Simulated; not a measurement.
`O=C=[N][Hf]([F])([F])[F]` + `[CH3][GeH]([F])[Br]` → `[F][Hf]([F])([F])[Br]` + `[CH3][GeH]([F])[N]=C=O` at 700 K and 1 bar (redistribution).

Isolated molecules relaxed with PBE0-D4/def2-TZVP; ΔE leaves out vibrations. CCSD(T)/CBS adds triple-zeta CCSD(T) − MP2 to the extrapolated MP2 energy (def2 sets, frozen cores). def2 core potentials past Kr. For Br, Ge, Hf outer-core shells are correlated without core-valence functions, which leaves a few kJ/mol of doubt a bond. Scalar relativity is left out up to krypton. Each species was taken in one conformer, which may not be the lowest.

| species | CCSD(T)/CBS energy (Eh) | H − E (kJ/mol) | S (J/(mol·K)) |
| --- | --- | --- | --- |
| `O=C=[N][Hf]([F])([F])[F]` | -515.51547 | 128.0 | 505.9 |
| `[CH3][GeH]([F])[Br]` | -4789.77492 | 191.8 | 443.5 |
| `[F][Hf]([F])([F])[Br]` | -2920.92444 | 78.7 | 447.9 |
| `[CH3][GeH]([F])[N]=C=O` | -2384.36410 | 241.5 | 507.3 |

H − E and S are ideal-gas, rigid-rotor, harmonic terms from PBE0-D4/def2-TZVP, for one conformer and one mirror image of each species. 1 Eh = 2625.50 kJ/mol, R = 8.31446 J/(mol·K).

Question: By hand: ΔE, ΔH, ΔS and ΔG.

Answer: ΔE = (-2920.92444) + (-2384.36410) − (-515.51547) − (-4789.77492) = 0.00185 Eh = 4.9 kJ/mol. Δ(H − E) = 78.7 + 241.5 − 128.0 − 191.8 = 0.4, so ΔH = 5.3 kJ/mol. ΔS = 447.9 + 507.3 − 505.9 − 443.5 = 5.8 J/(mol·K). ΔG = 5.3 − 700 × (5.8)/1000 = 1.2 kJ/mol.

Question: By hand: the equilibrium constant, and the temperature at which ΔG would vanish if ΔH and ΔS stayed fixed.

Answer: log₁₀ K = −ΔG/(RT ln 10) = -0.1. ΔG = 0 at ΔH/ΔS = 914 K, though so small a ΔH makes that figure unsure.

TΔS isn't small against ΔH here. The sign of ΔG lies within the doubt. A doubt of 5 kJ/mol in ΔE shifts log₁₀ K by 0.4 here. Other conformers and mirror images would add mixing entropy, several J/(mol·K) or more a flexible species. Modes under 60 cm⁻¹, often nearly free rotors, make the harmonic entropy too high. These are equilibria of isolated gas molecules and say nothing of rates. Largest T1 diagnostic: 0.017 (customary marks: 0.02 for closed shells, 0.045 for open ones).

Wall-clock times of runs on species here (5 to 10 atoms): PBE0-D4/def2-TZVP relaxation (4 runs), 18 s to 2.7 min each; PBE0-D4/def2-TZVP vibrational analysis (4 runs), 50 s to 4.4 min each. They ran on 4 threads of various AMD EPYC and Arm Neoverse processors. The hosts were shared with other jobs. The program was a development build.
